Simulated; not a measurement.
`[CH3][Sn]([F])([F])[F]` + `[F][Ge]([Cl])([Cl])[I]` → `[CH3][Sn]([F])([F])[I]` + `[F][Ge]([F])([Cl])[Cl]`  (redistribution)

Isolated molecules relaxed with PBE0-D4/def2-TZVP; ΔE leaves out vibrations. CCSD(T)/CBS is the MP2 limit (def2-TZVPP, def2-QZVPP) plus CCSD(T) − MP2 in def2-TZVPP, frozen cores. def2 core potentials past Kr. For Ge, I, Sn outer-core shells are correlated without core-valence functions, which leaves a few kJ/mol of doubt a bond. Scalar relativity is left out up to krypton.

| species | CCSD(T)/CBS(def2) energy (Eh) |
| --- | --- |
| `[CH3][Sn]([F])([F])[F]` | -553.37465 |
| `[F][Ge]([Cl])([Cl])[I]` | -3393.06114 |
| `[CH3][Sn]([F])([F])[I]` | -751.03849 |
| `[F][Ge]([F])([Cl])[Cl]` | -3195.41116 |

Q: Work out ΔE.

A: ΔE = (-751.03849) + (-3195.41116) − (-553.37465) − (-3393.06114) = -0.01386 Eh = -36.4 kJ/mol.

Largest T1 diagnostic among the species: 0.014.

At CCSD(T), def2-SVP lies −13.3 kJ/mol from the extrapolated value and def2-TZVPP −2.6 kJ/mol. Leaving LDA and LC-ωPBE aside and taking each functional with its dispersion term where it has one, the values, not all of them listed here, spread over 13.7 kJ/mol, from r2SCAN0-D4 to revPBE-D4. LDA lies −4.6 kJ/mol from PBE without D4. From r2SCAN to r2SCAN0 (25 % exact exchange), in def2-TZVPP and without D4, ΔE moves by −3.7 kJ/mol.

Wall-clock times of runs on species here (5 to 8 atoms): revPBE-D4/def2-TZVPP single point (4 runs), 1.3 to 2.4 s each on 2 to 4 threads; CCSD(T)/def2-TZVPP single point (4 runs), 3 s to 5.3 min each on 2 to 4 threads, plus one NVIDIA H100 GPU for one of the runs. They ran on AMD EPYC 7R13 or Arm Neoverse V2 (where recorded). Some hosts and some GPUs were shared, and the program was a development build.
